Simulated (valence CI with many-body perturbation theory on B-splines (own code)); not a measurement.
## E1 transitions of Db99+

Calculated by configuration interaction combined with many-body perturbation theory (CI+MBPT): four valence electrons over a frozen Dirac-Fock core [He], a basis of 11 s, 11 p, 9 d, 7 f, 5 g, 2 h, 1 i functions for each j, with the one-electron correlation potential Σ1, the two-electron term Σ2, the three-electron term Σ3, Breit, model QED; selected CI, second order for the rest (own B-spline code, finite nucleus).

No measured spectrum was set against this ion. As an estimate, large intervals hold to a few tenths of a per cent, small ones and those within an open d or f shell to about a per cent. Among the levels kept, up to 270 cm⁻¹ of a level comes from second order outside the variational space, and about a tenth of that is noise between levels of different J, which matters for small intervals.

Lines 1 to 50 of 281 in falling wavelength, among levels below 2525.2 Ry, chosen from the strongest by gf and those to the six lowest levels. Wavelengths and rates use the calculated energies. Electric multipoles are in the length gauge, E1 and E2 with the static RPA response of the core. Weak lines are less certain than strong ones. Lines between different terms over intervals too small for the method are left out, as are lines whose strength nearly cancels. The highest levels of a list are the least certain.

Levels are named by their leading jj configuration (3d3/2^4 stands for four electrons in 3d with j = 3/2), which in mixed levels can hold well under half, so a name can repeat and another be missing. Letters in brackets count levels of one name in rising energy.

| λ vac (nm) | Upper | Lower | A (s⁻¹) | log gf | Branch % |
| --- | --- | --- | --- | --- | --- |
| 20.54 | (2s^2 2p1/2 4p1/2) J=1 | (2s^2 2p1/2 4s) J=1 | 1.88e+09 | -1.45 | 0.0 |
| 19.61 | (2s^2 2p1/2 4p1/2) J=1 | (2s^2 2p1/2 4s) J=0 | 1.09e+09 | -1.72 | 0.0 |
| 13.86 | (2s^2 2p1/2 4p1/2) J=0 | (2s^2 2p1/2 4s) J=1 | 9.70e+09 | -1.55 | 0.0 |
| 11.94 | (2s 2p1/2 2p3/2 3p1/2) J=3 | (2s 2p1/2 2p3/2 3s) J=2 [b] | 1.88e+09 | -1.55 | 0.0 |
| 10.74 | (2s 2p1/2 2p3/2 3p1/2) J=2 [a] | (2s 2p1/2 2p3/2 3s) J=1 [a] | 1.89e+09 | -1.79 | 0.0 |
| 10.13 | (2s 2p1/2 2p3/2 3p1/2) J=2 [c] | (2s 2p1/2 2p3/2 3s) J=2 [c] | 2.56e+09 | -1.71 | 0.0 |
| 8.595 | (2s^2 2p1/2 3p1/2) J=1 | (2s^2 2p1/2 3s) J=1 | 6.93e+09 | -1.64 | 0.0 |
| 8.582 | (2s 2p1/2 2p3/2 3p1/2) J=2 [c] | (2s 2p1/2 2p3/2 3s) J=1 [b] | 4.28e+09 | -1.63 | 0.0 |
| 8.033 | (2s 2p1/2 2p3/2 3p1/2) J=3 | (2s 2p1/2 2p3/2 3s) J=3 | 5.98e+09 | -1.39 | 0.0 |
| 7.890 | (2s 2p1/2 2p3/2 3p1/2) J=1 [a] | (2s 2p1/2 2p3/2 3s) J=2 [a] | 1.11e+10 | -1.51 | 0.0 |
| 7.506 | (2s 2p1/2^2 3p1/2) J=1 | (2s 2p1/2^2 3s) J=1 | 1.13e+10 | -1.54 | 0.0 |
| 7.443 | (2s 2p1/2 2p3/2 3p1/2) J=2 [a] | (2s 2p1/2 2p3/2 3s) J=2 [a] | 7.29e+09 | -1.52 | 0.0 |
| 7.325 | (2s^2 2p3/2 3p1/2) J=2 | (2s^2 2p3/2 3s) J=1 | 8.71e+09 | -1.46 | 0.0 |
| 7.233 | (2s 2p1/2^2 3p1/2) J=0 | (2s 2p1/2^2 3s) J=1 | 1.85e+10 | -1.84 | 0.1 |
| 6.708 | (2s^2 2p3/2 3p1/2) J=2 | (2s^2 2p3/2 3s) J=2 | 1.12e+10 | -1.42 | 0.0 |
| 6.656 | (2s^2 2p3/2 3p1/2) J=1 | (2s^2 2p3/2 3s) J=2 | 1.91e+10 | -1.42 | 0.0 |
| 5.449 | (2s 2p1/2 2p3/2 3p1/2) J=1 [c] | (2s 2p1/2 2p3/2 3s) J=2 [c] | 2.31e+10 | -1.51 | 0.0 |
| 5.034 | (2s^2 2p1/2 3p1/2) J=0 | (2s^2 2p1/2 3s) J=1 | 5.95e+10 | -1.65 | 0.1 |
| 4.977 | (2s 2p1/2 2p3/2 3p1/2) J=2 [b] | (2s 2p1/2 2p3/2 3s) J=3 | 3.56e+10 | -1.18 | 0.0 |
| 4.968 | (2s 2p1/2 2p3/2 3p1/2) J=1 [c] | (2s 2p1/2 2p3/2 3s) J=1 [b] | 1.54e+10 | -1.77 | 0.0 |
| 3.434 | (2s 2p1/2 2p3/2 3p1/2) J=3 | (2s^2 2p3/2 3p1/2) J=2 | 1.45e+10 | -1.75 | 0.0 |
| 3.017 | (2s 2p1/2 2p3/2^2) J=2 [a] | (2s^2 2p3/2^2) J=2 | 5.49e+09 | -2.43 | 0.0 |
| 2.742 | (2s 2p1/2 2p3/2^2) J=3 | (2s^2 2p3/2^2) J=2 | 2.41e+10 | -1.72 | 0.0 |
| 2.485 | (2s 2p1/2 2p3/2 3p1/2) J=2 [c] | (2s^2 2p3/2 3p1/2) J=2 | 3.07e+10 | -1.85 | 0.0 |
| 2.473 | (2s 2p1/2^2 3d5/2) J=3 | (2s^2 2p1/2 3d5/2) J=2 | 7.69e+10 | -1.31 | 0.0 |
| 2.469 | (2s 2p1/2^2 3d5/2) J=3 | (2s^2 2p1/2 3d5/2) J=3 | 2.57e+10 | -1.78 | 0.0 |
| 2.398 | (2s 2p1/2^2 3d3/2) J=1 | (2s^2 2p1/2 3d3/2) J=2 | 5.66e+10 | -1.83 | 0.0 |
| 2.360 | (2s 2p1/2^2 3d5/2) J=2 | (2s^2 2p1/2 3d5/2) J=3 | 5.75e+10 | -1.62 | 0.0 |
| 2.343 | (2s 2p1/2^2 2p3/2) J=2 | (2s^2 2p1/2 2p3/2) J=2 | 3.40e+10 | -1.85 | 38.7 |
| 2.291 | (2s 2p1/2^2 2p3/2) J=2 | (2s^2 2p1/2 2p3/2) J=1 | 3.78e+10 | -1.83 | 42.9 |
| 2.166 | (2p1/2^2 2p3/2^2) J=2 | (2s 2p1/2 2p3/2^2) J=1 [a] | 4.20e+10 | -1.83 | 0.0 |
| 2.164 | (2p1/2^2 2p3/2^2) J=2 | (2s 2p1/2 2p3/2^2) J=2 [b] | 4.82e+10 | -1.77 | 0.0 |
| 2.022 | (2s 2p1/2^2 3d5/2) J=3 | (2s 2p1/2^2 3p3/2) J=2 | 8.45e+11 | -0.44 | 0.0 |
| 1.996 | (2s 2p1/2^2 3d5/2) J=2 | (2s 2p1/2^2 3p3/2) J=1 | 8.82e+11 | -0.58 | 0.0 |
| 1.995 | (2s^2 2p1/2 3d5/2) J=2 | (2s^2 2p1/2 3p3/2) J=1 | 9.16e+11 | -0.56 | 0.0 |
| 1.995 | (2s 2p1/2 2p3/2^2) J=2 [b] | (2s^2 2p3/2^2) J=2 | 4.25e+10 | -1.90 | 0.0 |
| 1.993 | (2s 2p1/2 2p3/2^2) J=1 [a] | (2s^2 2p3/2^2) J=2 | 5.93e+10 | -1.98 | 0.0 |
| 1.989 | (2s^2 2p1/2 3d5/2) J=3 | (2s^2 2p1/2 3p3/2) J=2 | 9.66e+11 | -0.40 | 0.0 |
| 1.986 | (2s^2 2p1/2 3d5/2) J=2 | (2s^2 2p1/2 3p3/2) J=2 | 1.19e+11 | -1.45 | 0.0 |
| 1.970 | (2s 2p1/2 2p3/2^2) J=1 [b] | (2s^2 2p3/2^2) J=2 | 1.81e+09 | -3.50 | 0.0 |
| 1.957 | (2p1/2 2p3/2^3) J=1 | (2s 2p3/2^3) J=2 | 1.02e+11 | -1.76 | 0.0 |
| 1.948 | (2s 2p1/2^2 3d5/2) J=2 | (2s 2p1/2^2 3p3/2) J=2 | 1.12e+11 | -1.50 | 0.0 |
| 1.922 | (2p1/2^2 2p3/2 3s) J=1 | (2s 2p1/2 2p3/2 3s) J=2 [b] | 9.98e+10 | -1.78 | 0.0 |
| 1.920 | (2p1/2 2p3/2^3) J=2 | (2s 2p3/2^3) J=2 | 6.70e+10 | -1.73 | 0.0 |
| 1.837 | (2p1/2^2 2p3/2^2) J=0 | (2s 2p1/2 2p3/2^2) J=1 [b] | 3.42e+11 | -1.76 | 0.0 |
| 1.830 | (2s 2p1/2^2 2p3/2) J=1 | (2s^2 2p1/2 2p3/2) J=2 | 1.21e+11 | -1.74 | 0.0 |
| 1.812 | (2p1/2^2 2p3/2 3s) J=2 | (2s 2p1/2 2p3/2 3s) J=3 | 1.32e+11 | -1.49 | 0.0 |
| 1.798 | (2s 2p1/2^2 2p3/2) J=1 | (2s^2 2p1/2 2p3/2) J=1 | 2.54e+10 | -2.43 | 0.0 |
| 1.670 | (2p1/2^2 2p3/2^2) J=2 | (2s 2p1/2 2p3/2^2) J=3 | 2.16e+11 | -1.35 | 0.0 |
| 0.5185 | (2s^2 2p1/2 3d3/2) J=1 | (2s^2 2p1/2 3p1/2) J=0 | 2.73e+13 | -0.48 | 0.3 |

The run behind this took 2.7 min (wall time) on one thread of Arm Neoverse V2. The host was shared, so the time is rough.
